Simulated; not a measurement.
Isolated molecules relaxed with PBE0-D4/def2-TZVP; ΔE leaves out vibrations. CBS: MP2 limit from def2 TZ/QZ plus the TZ coupled-cluster correction, frozen cores. DFT in def2-TZVPP. B3LYP here is the variant with VWN-RPA as its local correlation; programs differ in this. For Se outer-core shells are correlated without core-valence functions, which leaves a few kJ/mol of doubt a bond. Scalar relativity is left out up to krypton. Each species was taken in one conformer, which may not be the lowest.

`[F][Zn][CH2][SeH]` + `OB(O)O[SiH3]` → `OB(O)[O][Zn][F]` + `[SiH3]C[SeH]`  (redistribution)

`[F][Zn][CH2][SeH]`:

Cartesian coordinates in Å:
```
F 2.724 1.481 1.360
Zn 1.292 0.845 0.583
C -0.285 0.180 -0.289
Se -0.619 -1.660 0.267
H -1.136 0.804 -0.016
H -0.140 0.214 -1.369
H -1.835 -1.864 -0.537
```

`OB(O)O[SiH3]`:

```xyz
10

O     0.493   -0.563   -1.526
B     0.907   -0.455   -0.231
O     2.139   -0.922    0.128
O     0.080    0.120    0.691
Si   -1.436    0.754    0.513
H     1.148   -0.980   -2.089
H     2.318   -0.792    1.062
H    -1.420    1.887   -0.446
H    -2.387   -0.286    0.046
H    -1.843    1.238    1.853
```

`OB(O)[O][Zn][F]`:

```xyz
8

O     1.546   -0.177    1.305
B     0.458   -0.009    0.494
O     0.378   -0.497   -0.814
O    -0.623    0.659    0.936
Zn   -1.909    0.745   -0.297
F    -3.257    0.917   -1.383
H     2.277   -0.662    0.922
H     1.130   -0.976   -1.163
```

`[SiH3]C[SeH]`:

Cartesian coordinates in Å:
```
Si 0.318 0.061 1.039
C 0.376 -0.247 -0.808
Se -1.081 0.681 -1.729
H 0.483 1.510 1.313
H 1.399 -0.697 1.728
H -0.995 -0.394 1.570
H 1.288 0.179 -1.231
H 0.352 -1.307 -1.062
H -2.139 0.215 -0.821
```

```tsv
level	ΔE (kJ/mol)
r2SCAN-D4	55.7
r2SCANh-D4	56.1
B2PLYP	59.6
PBE-QIDH	53.8
PBE0	55.9
B3LYP	63.8
RPA@PBE/def2-TZVPP	50.9
CCSD/def2-SVP	38.9
```

(1) What does CCSD(T)/CBS give? (Estimate.)

(2) What do rigid-rotor, harmonic-oscillator terms from PBE0-D4/def2-TZVP frequencies (298.15 K, 1 bar) make of the CCSD(T)/CBS value? (An estimate is asked.)

Largest T1 diagnostic among the species: 0.016.

Answers

(1) Computed: +51.9 kJ/mol. The listed levels differ from it by 3.8, 4.2, 7.7, 1.9, 4.0, 11.9, -1.0, -13.0 kJ/mol.

(2) The calculation gave: ΔZPE = -2.9 kJ/mol, ΔH = +49.6 kJ/mol, ΔS = 0 J/(mol·K), ΔG = +49.6 kJ/mol.

In def2-TZVPP, CCSD(T) changes the Hartree–Fock value by −8.6 kJ/mol (the triples alone add −1.3 kJ/mol) and MP2 changes it by −4.0 kJ/mol. Leaving LDA and LC-ωPBE aside and taking each functional with its dispersion term where it has one, the values, not all of them listed here, spread over 10.7 kJ/mol, from revPBE-D4 to CAM-B3LYP-D4. At CCSD(T), def2-SVP lies −13.8 kJ/mol from the extrapolated value and def2-TZVPP −0.8 kJ/mol.

CCSD(T)/CBS has its own doubt, a few kJ/mol and more with outer-core shells, so smaller differences from it don't rank the levels.

Wall-clock times of runs on species here (7 to 10 atoms): revPBE-D4/def2-TZVPP single point (4 runs), 1.8 to 2.7 s each; PBE-D4/def2-TZVPP single point (4 runs), 2.2 to 3.3 s each; CCSD(T)/def2-SVP single point (2 runs), 4.1 to 4.6 s each; r2SCAN-D4/def2-TZVPP single point (4 runs), 4.2 to 7 s each; PBE0-D4/def2-TZVP relaxation (4 runs), 22 to 66 s each; PBE0-D4/def2-TZVP vibrational analysis (4 runs), 1.9 to 2.6 min each. They ran on 2 to 4 threads of Arm Neoverse V1 or Arm Neoverse V2 (where recorded). Some hosts were shared with other jobs. The program was a development build.
